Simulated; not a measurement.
The numbers below are computed, except where a source is named.
All-electron atom: a nucleus of charge 105.6 with 104 electrons in [Rn] 5f14 6d3 7s1.

Level of theory: Dirac Kohn-Sham, PBEsol, spin-unpolarised, spherical densities, point nucleus; open shells fill j = l - 1/2 first (a radial shooting solver on a logarithmic mesh with Libxc functionals).

Energy parts (hartree):
part                        energy
total                  -40401.6755
kinetic                 55041.1787
electron-nucleus      -109458.3726
Hartree                 14631.3523
exchange-correlation     -615.8339

Orbitals (lengths in bohr, moments of r in powers of bohr):
orbital	occ.	eigenvalue (hartree)	<1/r>	<r^4>
1s1/2	2	-6035.717	164.2	8.892e-08
2s1/2	2	-1192.649	42.97	0.00001114
2p1/2	2	-1153.665	42.68	6.077e-06
2p3/2	4	-865.9637	26.79	0.00001536
3s1/2	2	-314.0976	15.22	0.0003988
3p1/2	2	-296.6624	15.06	0.0003298
3p3/2	4	-228.0122	10.82	0.0006446
3d3/2	4	-202.5249	10.73	0.0003932
3d5/2	6	-190.0076	10.03	0.0004694
4s1/2	2	-86.74045	6.494	0.007624
4p1/2	2	-78.64107	6.359	0.007518
4p3/2	4	-59.55098	4.913	0.01349
4d3/2	4	-47.38914	4.744	0.01311
4d5/2	6	-44.13831	4.495	0.01518
4f5/2	6	-28.11900	4.271	0.01321
4f7/2	8	-27.18787	4.178	0.01415
5s1/2	2	-21.29311	2.972	0.1173
5p1/2	2	-17.85843	2.850	0.1327
5p3/2	4	-12.66055	2.288	0.2411
5d3/2	4	-7.79208	2.074	0.3465
5d5/2	6	-7.03937	1.971	0.4092
6s1/2	2	-3.69698	1.257	2.540
6p1/2	2	-2.60310	1.132	3.813
6p3/2	4	-1.71351	0.8892	8.595
5f5/2	6	-1.52056	1.518	1.503
5f7/2	8	-1.39014	1.474	1.718
7s1/2	1	-0.65486	0.4574	107.8
6d3/2	3	-0.59965	0.6097	44.60
6d5/2	0	-0.54380	0.5681	57.96

The highest occupied level is 6d3/2 at -16.317 eV. The density falls to 0.001 e/bohr^3 at r = 4.18 bohr.

Timing: the calculation behind this took 0.21 s of wall time on one thread (processor not recorded).
